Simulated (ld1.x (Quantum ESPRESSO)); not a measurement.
# At (Z = 85): TM pseudisation with PW91, fully relativistic reference atom.

ld1.x (Quantum ESPRESSO) 7.5 input, shortened:

```
&input
   title='At', zed=85., rel=2, dft='PW91', iswitch=3,
   config='[Xe] 4f14 5d10 6s2 6p5', rel_dist='average'
 /
 &inputp
   pseudotype=2, tm=.true., lloc=2,
   nlcc=.true., new_core_ps=.true.
 /
3
5S  1  0   2.00   0.00  1.35  1.35  0.0
5P  2  1   6.00   0.00  1.35  1.35  0.0
5D  3  2  10.00   0.00  0.95  0.95  0.0
 &test
   configts(1)='5s2 5p6 5d10 6s2 6p5'
 /
```

Open shells are filled in proportion to 2j + 1 (rel_dist='average').

Occupied shells without a wave of their own: 6p, 6s. They enter only through the test configuration that unscreens the potential, and ld1.x also counts them in the model core charge.

Poles of the logarithmic derivatives, all-electron (AE) and pseudo (PS). s: poles at -13.2 (AE) and -13.2 (PS) Ry. p1/2: poles at -9.5 (AE) and -9.5 (PS) Ry. p3/2: poles at -6.8 (AE) and -6.8 (PS) Ry. d3/2: poles at -0.8 (AE) and -0.4 (PS) Ry. d5/2: poles at -0.2 (AE) and -0.4 (PS) Ry. Test radius 1.49 bohr.

* Ghost test: no extra level below or beside the all-electron valence levels (s, p1/2, p3/2, d3/2, d5/2, f tested) (spherical-Bessel basis up to 400 Ry, 20 bohr box)
* Largest excitation error: -4592 meV (all-electron minus pseudo) for 5s2 5p6 5d10 6s2 6p2, out of 7 test configurations

The potential misses its own reference levels by up to 2.4 eV, so it is not fit for use. ld1.x takes every shell without a wave as core, so the model core holds the 6p, 6s electrons as well and exchange and correlation see them twice. This cancels in the reference configuration, but the file is broken for other ones, and its errors say nothing about a proper core correction.

Cost: the calculation behind this took 2.2 s of wall time on one thread (processor not recorded).
